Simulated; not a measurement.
Reactions of F3GeH (`[F][GeH]([F])[F]`).

Gas-phase electronic energies from the program, PBE0-D4/def2-TZVP geometries. CBS: MP2 limit from def2 TZ/QZ plus the TZ coupled-cluster correction, frozen cores. This one scheme is used for every species, atoms too. Functionals use def2-TZVPP. Open shells (•) are unrestricted, without spin–orbit coupling. Spin–orbit coupling would lower the free atoms: a little for F. Bonds to Ge, Sc are less sure, by a few kJ/mol each and by 10 to 20 or more in all where they break to atoms, as the def2 sets lack core-valence functions. Scalar relativity is left out up to krypton. One conformer a species, not always the lowest.

```tsv
reaction	MP2/CBS(def2) (kJ/mol)	PBE0-D4 (kJ/mol)	B2PLYP (kJ/mol)	CCSD(T)/CBS(def2) (kJ/mol)
`[F][GeH]([F])[F]` → F₂ + `[F][GeH]`	844	782	789	797
`[F][GeH]([F])[F]` + `CCO` → `CC[O][GeH]([F])[F]` + H–F	14	24	27	17
`[F][GeH]([F])[F]` + GeH₄ → `[F][GeH]([F])[GeH3]` + H–F	35	31	47	35
`[F][GeH]([F])[F]` → F• + `[F][GeH][F]`•	601	535	546	569
`[F][GeH]([F])[F]` + CH₄ → `[CH3][GeH]([F])[F]` + H–F	60	63	76	61
`[F][GeH]([F])[F]` → `[F][Ge]([F])[F]`• + H•	386	366	375	398
`[F][GeH]([F])[F]` + `[OH][Sc]([Cl])[Cl]` → `[OH][GeH]([F])[F]` + `[F][Sc]([Cl])[Cl]`	-20	-28	-24	-22
`[F][GeH]([F])[F]` + CH₃NH₂ → `C[NH][GeH]([F])[F]` + H–F	29	38	46	32
`[F][GeH]([F])[F]` + CH₃OH → `C[O][GeH]([F])[F]` + H–F	10	19	22	12
`[F][GeH]([F])[F]` + H₂ → `[F][GeH2][F]` + H–F	49	43	52	46
```

Largest T1 diagnostic: 0.015, for `[F][Sc]([Cl])[Cl]`.

Wall-clock times of runs on species here (2 to 12 atoms): PBE0-D4/def2-TZVPP single point (21 runs), 0.05 to 17 s each on 2 to 4 threads, plus one NVIDIA H100 GPU for one of the runs; PBE0-D4/def2-TZVP vibrational analysis (21 runs), 0.15 s to 3.4 min each on 2 to 4 threads, plus one NVIDIA H100 GPU for 2 of the runs. They ran on various AMD EPYC, Arm Neoverse and Intel Xeon processors (where recorded). Some hosts and some GPUs were shared, and the program was a development build.
